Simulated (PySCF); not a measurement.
## What settings do to a single point of Yb(NC)3

The sound run of Yb(NC)3 (singlet in the valence; each metal's 4f electrons, 13 of them, lie in its core potential, out of spins and levels) uses PySCF 2.14.0, RKS B3LYP, Yb lcecp-1-SVP with ECP59, N def2-SVP, C def2-SVP; non-relativistic Hamiltonian with scalar-relativistic core potentials where named; density fitting; no spin-orbit coupling, grid (50, 194), threshold 1e-8 Eh and 55 cycles, at the relaxed geometry:

```xyz
7

Yb    0.0000    0.0000    0.0000
N     2.1590    0.0000    0.0000
C     3.3475    0.0000    0.0000
N    -1.0795    1.8698    0.0000
C    -1.6737    2.8990    0.0000
N    -1.0795   -1.8698    0.0000
C    -1.6738   -2.8990    0.0000
```

There Yb1 has a Mulliken charge of 1.27 e and the dipole about the centre of mass is 0.00 D. Each run below changes one thing and starts from free metal ions and neutral atoms unless it says otherwise; with 55 cycles, smearing, a level shift and second-order steps follow where DIIS fails, and their cycles count. Energy shifts count from the sound run. On f atoms grids over 110 angular points are at least (60, 302).

```tsv
change	outcome	cycles	energy shift (eV)	largest force component (eV/Å)	charge on Yb1 (e)	dipole about the centre of mass (D)
cycle limit 5	not converged	5	–	–	–	–
threshold 0.001	converged	5	0.0011	0.05	1.26	0.00
all coordinates × 0.94	converged	8	1.47	9.57	1.13	0.00
start from a density of up to 30 smeared cycles (not counted)	converged	7	0.0000	0.01	1.27	0.00
```

**Question.** How does the run with this change end: grid (99, 590)?

**Answer.** outcome converged, cycles 8, energy shift (eV) -0.0005, largest force component (eV/Å) 0.00, charge on Yb1 (e) 1.27, dipole about the centre of mass (D) 0.00.

Forces carry noise of the integration grid, about 0.01 to 0.03 eV/Å.

An lcecp potential fixes the number of 4f electrons, so in runs with it no electron can move into or out of that shell.

Timing: 7 timed runs behind this (inputs of 7 atoms; 1 unconverged or failed) lasted 1.3 to 37 s of wall time each (median 4.9 s), on 2 threads of AMD EPYC 7R43 (Zen 3). The hosts were shared, so the times are rough.
